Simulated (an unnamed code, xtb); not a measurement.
One start relaxed at several levels (xtb for GFN2-xTB, else the unnamed code in def2-TZVP; the unnamed code runs restricted): C5H10, drawn as [CH]CC(C)C.

```xyz
15

C      0.7323     1.5737    -1.2047
C      1.1390    -0.9317     0.5270
C     -1.0332     0.2676     1.0094
C     -0.2213    -0.5036    -0.0403
C     -0.0717     0.2866    -1.3578
H      0.1641     2.3301    -0.6243
H      1.7389    -0.0475     0.8310
H      1.7073    -1.5080    -0.2340
H      0.9929    -1.5827     1.4152
H     -1.2434    -0.3881     1.8812
H     -0.4778     1.1594     1.3691
H     -2.0046     0.5942     0.5810
H     -0.7880    -1.4309    -0.2789
H     -1.0754     0.5335    -1.7662
H      0.4410    -0.3526    -2.1078
```
Charge 0, spin multiplicity 1.

Bonds are judged by distance (1.2 times the sum of covalent radii, 1.32 for bridging hydrogen, 1.5 where pieces are held stiffly; atoms across a flat four-ring of two O, N, S or halogen bridges, and doubly bridged s-block atoms, are not joined).

| level | first stationary point | lowering from it (kcal/mol) | final structure | point group | C–C bonds (Å) | C–H bonds (Å) | lowest mode (cm⁻¹) | rough cost (core-s, shared machine) |
|---|---|---|---|---|---|---|---|---|
| GFN2-xTB | minimum | 0.0 | same bonds | C1 | 1.448 to 1.541 | 1.088 to 1.109 | 94 | - |
| PBE0-D3(BJ) | minimum | 0.0 | [?] | C1 | [?] | [?] | [?] | 1000 |

Estimate the withheld PBE0-D3(BJ) entries.


- PBE0-D3(BJ), final structure: C=CC(C)C
- PBE0-D3(BJ), C–C bonds (Å): 1.326 to 1.528
- PBE0-D3(BJ), C–H bonds (Å): 1.084 to 1.100
- PBE0-D3(BJ), lowest mode (cm⁻¹): 120

GFN2-xTB: Another start of this set ends 81.3 kcal/mol lower at this level (CC1(C)CC1; C2v).
GFN2-xTB: The multiplicity was held at 1; other spin states were not compared, and one may lie lower.
PBE0-D3(BJ): Another start of this set ends 2.61 kcal/mol lower at this level (C=C(C)CC; C1).
